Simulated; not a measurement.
Saddle point of C2H7BS, singlet (C₂H₇BS ([CH3][B]([CH3])[SH]) → C₂H₅B ([CH2][B][CH3]) + H₂S (still joined by a long B–S bond); bonds formed: S2–H4; bonds broken: C3–H4; bonds weakened to dative contacts: B1–S2), PBE0-D4/def2-TZVP structure:

```xyz
11
angstrom
B 0.0311 0.0440 -0.1406
S 0.5327 -1.7352 0.8533
C 1.0650 1.0155 0.0332
H 0.5062 -0.3568 1.3390
C -1.4519 -0.0361 -0.6189
H 1.8503 -1.6542 0.6073
H 0.9100 2.0428 -0.2886
H 2.0491 0.8333 0.4530
H -2.1394 -0.3446 0.1756
H -1.5729 -0.7522 -1.4374
H -1.7804 0.9434 -0.9761
```

Energies are electronic, without zero-point energy. Barriers and step energies count from the start structure reached by relaxing down the imaginary mode; all methods use the PBE0-D4 structures, on which another method's saddle can fall below an end. Computed with an electronic-structure code (basis: def2-TZVPP, with def2-QZVPP for the basis limit); correlated methods freeze the cores. B3LYP uses VWN-RPA correlation. Extrapolation: Hartree–Fock as exp(−7.88 √X), correlation as X^−2.97.

```
      method  barrier (kcal/mol)  step energy (kcal/mol)
       SPW92               60.64                   55.69
      PBE-D4               62.72                   56.18
     BLYP-D4               64.16                   55.69
   r2SCAN-D4               66.60                   59.19
      B97M-V               69.27                   61.28
     PBE0-D4               68.07                   59.65
    B3LYP-D4                   ?                   58.65
  r2SCAN0-D4               70.19                   61.26
    BHLYP-D4               74.85                   62.44
CAM-B3LYP-D4               71.55                   60.64
     wB97X-V               72.70                   61.97
     wB97M-V                   ?                   60.02
      B2PLYP                   ?                   59.56
    PBE-QIDH               71.27                   61.60
  RPA on PBE               68.62                   58.54
          HF               84.27                   67.29
         MP2               69.10                   59.89
        CCSD               72.82                   61.04
     CCSD(T)               69.77                   59.45
```

(1) Fill in the withheld barriers. (To be estimated.)

The T1 diagnostic stays at or below 0.013.

## Answers

(1) The calculation gives: wB97M-V 69.95; B2PLYP 69.62; B3LYP-D4 68.53 kcal/mol. Each is the energy of the saddle less that of the start structure, by the same method.

For comparison, the barrier by CCSD(T) at an estimated basis limit (MP2 extrapolated from triple and quadruple zeta, plus CCSD(T) − MP2 in triple zeta) is 69.56 kcal/mol.

Labels in which every atom is bracketed show which atoms are joined, not bond orders.

For scale, one of the runs: CCSD(T)/def2-TZVPP, 233 basis functions, launched by `dft run in.yaml --threads 4 --pin off --events-out ev --progress --plain --max-ram 9574MiB`. The run took 69 s on 4 CPU threads of an Arm Neoverse V1 (shared host), with 4.1 GiB of host memory at its peak.
